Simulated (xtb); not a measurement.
CsF (SMILES [F][Cs]), singlet, from a rough starting geometry (GFN-xTB shapes and energies of metal compounds can be far from the true ones).

The xtb input:
```
$ xtb mol.xyz --gfn 2 --opt vtight --json

# file mol.xyz
2

Cs    -0.63716283    -0.43848411    -0.84035418
F      0.63920597     0.51598344     0.82480743
```

### Question
What does this run give for the HOMO-LUMO gap, total energy at the end of the optimisation?

### Answer

```
Property                                            Value
-------------------------------------------  ------------
HOMO-LUMO gap                                     1.17 eV
total energy at the end of the optimisation  -9.926457 Ry
```
